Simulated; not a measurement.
CH₁₀HfN₂OSi, SMILES `[CH3][Hf]([NH2])([NH2])[O][SiH3]`, relaxed with RKS PBE0-D4/def2-TZVP from a GFN2-xTB geometry. The force threshold is 0.005 eV/Å; the program also tests the step.

Charge 0, multiplicity 1. Hf: def2 effective core potential.

Start:

```xyz
16

C     1.888   -0.058    1.039
Hf   -0.016   -0.647    0.015
N    -0.436   -2.562    0.582
N    -0.171   -0.645   -2.025
O    -1.315    0.731    0.564
Si   -1.248    2.243    0.078
H     2.633   -0.848    1.204
H     1.617    0.322    2.038
H     2.415    0.764    0.535
H     0.231   -3.027    1.202
H    -0.678   -3.251   -0.133
H    -0.721   -1.389   -2.464
H    -0.580    0.226   -2.375
H    -1.372    3.141    1.229
H     0.071    2.476   -0.597
H    -2.320    2.523   -0.891
```

```json
{"step": "1", "energy (eV)": "-15408.3954", "largest force (eV/Å)": "1.221", "largest move (Å)": "0.000"}
{"step": "2", "energy (eV)": "-15408.6054", "largest force (eV/Å)": "0.745", "largest move (Å)": "0.195"}
{"step": "3", "energy (eV)": "-15408.7119", "largest force (eV/Å)": "1.222", "largest move (Å)": "0.194"}
{"step": "4", "energy (eV)": "-15408.8275", "largest force (eV/Å)": "0.275", "largest move (Å)": "0.200"}
{"step": "5", "energy (eV)": "-15408.8770", "largest force (eV/Å)": "0.118", "largest move (Å)": "0.177"}
{"step": "6", "energy (eV)": "-15408.9146", "largest force (eV/Å)": "0.398", "largest move (Å)": "0.196"}
{"step": "7", "energy (eV)": "-15408.9345", "largest force (eV/Å)": "0.446", "largest move (Å)": "0.199"}
{"step": "8", "energy (eV)": "-15408.9509", "largest force (eV/Å)": "0.562", "largest move (Å)": "0.160"}
{"step": "9", "energy (eV)": "-15408.9580", "largest force (eV/Å)": "0.836", "largest move (Å)": "0.176"}
{"step": "10", "energy (eV)": "-15409.0053", "largest force (eV/Å)": "0.252", "largest move (Å)": "0.200"}
{"step": "11", "energy (eV)": "-15409.0202", "largest force (eV/Å)": "0.106", "largest move (Å)": "0.200"}
{"step": "14", "energy (eV)": "-15409.0327", "largest force (eV/Å)": "0.066", "largest move (Å)": "0.068"}
{"step": "17", "energy (eV)": "-15409.0342", "largest force (eV/Å)": "0.057", "largest move (Å)": "0.039"}
{"step": "20", "energy (eV)": "-15409.0346", "largest force (eV/Å)": "0.019", "largest move (Å)": "0.017"}
{"step": "23", "energy (eV)": "-15409.0347", "largest force (eV/Å)": "0.006", "largest move (Å)": "0.005"}
{"step": "26", "energy (eV)": "-15409.0348", "largest force (eV/Å)": "0.011", "largest move (Å)": "0.018"}
{"step": "29", "energy (eV)": "-15409.0348", "largest force (eV/Å)": "0.009", "largest move (Å)": "0.007"}
{"step": "32", "energy (eV)": "-15409.0349", "largest force (eV/Å)": "0.012", "largest move (Å)": "0.043"}
{"step": "35", "energy (eV)": "-15409.0350", "largest force (eV/Å)": "0.009", "largest move (Å)": "0.044"}
{"step": "38", "energy (eV)": "-15409.0351", "largest force (eV/Å)": "0.011", "largest move (Å)": "0.025"}
{"step": "41", "energy (eV)": "-15409.0351", "largest force (eV/Å)": "0.012", "largest move (Å)": "0.031"}
{"step": "44", "energy (eV)": "-15409.0352", "largest force (eV/Å)": "0.003", "largest move (Å)": "0.013"}
{"step": "47", "energy (eV)": "-15409.0352", "largest force (eV/Å)": "0.003", "largest move (Å)": "0.013"}
```

End:

```xyz
16

C     2.102   -0.309    0.790
Hf    0.099   -0.581   -0.163
N    -0.738   -2.246    0.652
N     0.483   -0.897   -2.139
O    -0.924    1.051    0.160
Si   -1.723    2.462    0.319
H     2.704   -1.223    0.736
H     2.008   -0.042    1.850
H     2.684    0.482    0.304
H    -0.244   -3.122    0.768
H    -1.658   -2.346    1.056
H     0.370   -1.767   -2.639
H     0.767   -0.187   -2.799
H    -1.510    3.024    1.679
H    -1.238    3.448   -0.686
H    -3.182    2.252    0.113
```

It took 120 s on 2 threads of an AMD EPYC 7R13 on a shared host and a share of an NVIDIA H100 80 GB, with 0.96 GiB of host memory at the peak.
